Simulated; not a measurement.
Nudged elastic band run: AsH4Si, charge -1

Input file:

```yaml
crystal:
  periodic: [false, false, false]
  atoms:
    - { symbol: Si, position_ang: [0.012408, -1.244552, 0.456792] }
    - { symbol: As, position_ang: [-0.030049, 1.134467, -0.419047] }
    - { symbol: H, position_ang: [1.09005, -1.607932, -0.602483] }
    - { symbol: H, position_ang: [-1.145406, -1.61913, -0.510152] }
    - { symbol: H, position_ang: [1.132809, 1.658419, 0.466558] }
    - { symbol: H, position_ang: [-1.059812, 1.678729, 0.608341] }
total_charge: -1
basis:
  gaussian: { orbitals: def2-TZVP }
hamiltonian:
  xc: blyp
  dispersion: d4
neb:
  order_check: false
  images: 5
  f_tol: 0.03
  max_iterations: 60
  initial_path: linear
  final_atoms:
    - { symbol: Si, position_ang: [0.26259077, -0.41824629, 0.02914344] }
    - { symbol: As, position_ang: [-0.52061686, 1.45574592, -1.08592887] }
    - { symbol: H, position_ang: [1.16166798, -1.20346083, -0.90121704] }
    - { symbol: H, position_ang: [-0.70826455, -1.48458897, 0.52126435] }
    - { symbol: H, position_ang: [1.12958682, -0.26447167, 1.27229353] }
    - { symbol: H, position_ang: [-1.32496416, 1.91502284, 0.16445359] }
```

Command:

```bash
$ dft run input.yaml --threads 2 --pin off --max-ram 3072MiB --backend cpu --events-out ev --progress --plain --runs-dir out
```

Output, in part (warnings, iteration lines, the closing report on the highest movable image, with atoms numbered from 0):

```
NEB end point (image 0): max|allowed force component| = 1.456e-3 eV/Å (the criterion of neb.relax_end_points is 1.000e-2)
NEB end point (image 6): max|allowed force component| = 3.472e-3 eV/Å (the criterion of neb.relax_end_points is 1.000e-2)
NEB iter   1: max|band force component| = 4.465e0 eV/Å  barrier→ = 2.2186 eV  barrier← = 2.7254 eV  Δτ_max = 0.2000 Å  (222 SCF iters)
NEB iter   2: max|band force component| = 2.178e0 eV/Å  barrier→ = 1.5248 eV  barrier← = 2.0316 eV  Δτ_max = 0.2000 Å  (157 SCF iters)
NEB iter   3: max|band force component| = 1.835e0 eV/Å  barrier→ = 1.3083 eV  barrier← = 1.8151 eV  Δτ_max = 0.1476 Å  (145 SCF iters)
NEB iter   4: max|band force component| = 3.847e-1 eV/Å  barrier→ = 1.2558 eV  barrier← = 1.7626 eV  CI = image 3  Δτ_max = 0.0570 Å  (146 SCF iters)
NEB iter   5: max|band force component| = 1.346e-1 eV/Å  barrier→ = 1.2470 eV  barrier← = 1.7538 eV  CI = image 3  Δτ_max = 0.0230 Å  (148 SCF iters)
NEB iter   6: max|band force component| = 4.212e-2 eV/Å  barrier→ = 1.2448 eV  barrier← = 1.7516 eV  CI = image 3  Δτ_max = 0.0217 Å  (144 SCF iters)
NEB iter   7: max|band force component| = 2.306e-2 eV/Å  barrier→ = 1.2442 eV  barrier← = 1.7510 eV  CI = image 3  Δτ_max = 0.0000 Å  (282 SCF iters)
Total energy: -68784.63261745 eV, -2527.7886247929 hartree
Atom 0 at     0.257880    -0.793462     0.286798 Å, force    -0.022832     0.002649     0.006292 eV/Å
Atom 1 at    -0.267365     1.370420    -0.845394 Å, force    -0.006610    -0.017710    -0.002312 eV/Å
Atom 2 at     1.341938    -1.245563    -0.661446 Å, force     0.005034     0.007589    -0.000699 eV/Å
Atom 3 at    -0.861983    -1.829173     0.095581 Å, force     0.004976    -0.009946    -0.009685 eV/Å
Atom 4 at     0.670124     0.675768     0.765818 Å, force     0.011315     0.006524     0.002991 eV/Å
Atom 5 at    -1.140593     1.822011     0.358652 Å, force     0.008117     0.010894     0.003413 eV/Å
Dipole moment:    -0.097677     0.346455    -0.238794 e Å
```

The forces met the threshold. Another band between the same ends (5 images) ends at a top of the same energy, where a vibrational analysis finds 1 clearly imaginary mode. The orbitals stay closed-shell, which can raise the energy where a bond breaks towards radicals; this wasn't checked here. Limits of this set-up: an anion without diffuse functions, the dipole of an ion depends on the origin.

Final band (atoms are numbered from 1 in the order of the input):

```tsv
image	path coordinate (Å)	energy (eV)	As2–H5 (Å)	Si1–H5 (Å)
0	0.00	0.00	1.55	3.11
1	0.55	0.16	1.54	2.65
2	1.10	0.69	1.59	2.07
3	1.65	1.24	1.99	1.60
4	2.23	0.43	2.55	1.49
5	2.80	-0.42	3.10	1.50
6	3.37	-0.51	3.35	1.52
```

Run time: 36 s on 2 threads of Intel(R) Xeon(R) 6975P-C (Granite Rapids), with other jobs on the host, peak memory 0.18 GiB.
